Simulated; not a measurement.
Reactions of C2H7BN2Si (`CB(N)[SiH2]C#N`).

Calculated with an electronic-structure code (gas phase, PBE0-D4/def2-TZVP geometries, no zero-point term in ΔE). CCSD(T)/CBS adds triple-zeta CCSD(T) − MP2 to the extrapolated MP2 energy (def2 sets, frozen cores). This one scheme is used for every species. Functionals use def2-TZVPP. For Br, Se outer-core shells are correlated without core-valence functions, which leaves a few kJ/mol of doubt a bond. Scalar relativity is left out up to krypton. One conformer a species, not always the lowest. Close contacts that the SMILES don't draw, and that count in the energies: O···B 1.68 Å in `BCO`.

```json
{"reaction": "`CB(N)[SiH2]C#N` + PH₃ → `N#C[SiH2]P` + `CBN`", "CCSD(T)/CBS(def2) (kJ/mol)": "-27"}
{"reaction": "`CB(N)[SiH2]C#N` + `BCO` → `BCOC#N` + `CB(N)[SiH3]`", "CCSD(T)/CBS(def2) (kJ/mol)": "122"}
{"reaction": "`CB(N)[SiH2]C#N` + H₂ → `N#C[SiH3]` + `CBN`", "CCSD(T)/CBS(def2) (kJ/mol)": "-26"}
{"reaction": "`CB(N)[SiH2]C#N` + HBr → `CB(N)Br` + `N#C[SiH3]`", "CCSD(T)/CBS(def2) (kJ/mol)": "?"}
{"reaction": "`CB(N)[SiH2]C#N` + SiH₄ → `CB(N)[SiH2][SiH3]` + `C#N`", "CCSD(T)/CBS(def2) (kJ/mol)": "?"}
{"reaction": "`CB(N)[SiH2]C#N` → `CB[Si]1(N)C=N1`", "CCSD(T)/CBS(def2) (kJ/mol)": "213"}
{"reaction": "`CB(N)[SiH2]C#N` + `CC(=O)Cl` → `CB(N)[SiH2]Cl` + `CC(=O)C#N`", "CCSD(T)/CBS(def2) (kJ/mol)": "-35"}
{"reaction": "`CB(N)[SiH2]C#N` + `[SiH3][SiH3]` → `N#C[SiH3]` + `CB(N)[SiH2][SiH3]`", "CCSD(T)/CBS(def2) (kJ/mol)": "?"}
{"reaction": "`CB(N)[SiH2]C#N` + HCl → `N#C[SiH2]Cl` + `CBN`", "CCSD(T)/CBS(def2) (kJ/mol)": "-94"}
{"reaction": "`CB(N)[SiH2]C#N` + `C#CC=[Se]` → `CB(N)C=[Se]` + `C#C[SiH2]C#N`", "CCSD(T)/CBS(def2) (kJ/mol)": "-63"}
```

Task: Fill in the missing values. (An estimate is asked.)

Result: the program gave: `CB(N)[SiH2]C#N` + HBr → `CB(N)Br` + `N#C[SiH3]`: -94.3 kJ/mol; `CB(N)[SiH2]C#N` + SiH₄ → `CB(N)[SiH2][SiH3]` + `C#N`: +40.9 kJ/mol; `CB(N)[SiH2]C#N` + `[SiH3][SiH3]` → `N#C[SiH3]` + `CB(N)[SiH2][SiH3]`: +4.1 kJ/mol.

Largest T1 diagnostic: 0.018, for `CB[Si]1(N)C=N1`.

Wall-clock times of runs on species here (2 to 15 atoms): PBE0-D4/def2-TZVPP single point (24 runs), 0.05 to 5 s each on 2 to 4 threads; PBE0-D4/def2-TZVP vibrational analysis (19 runs), 0.15 s to 3.9 min each on 2 to 4 threads, plus one NVIDIA H100 GPU for one of the runs. They ran on various AMD EPYC and Arm Neoverse processors (where recorded). Some hosts and some GPUs were shared, so the times are rough. The program was a development build.
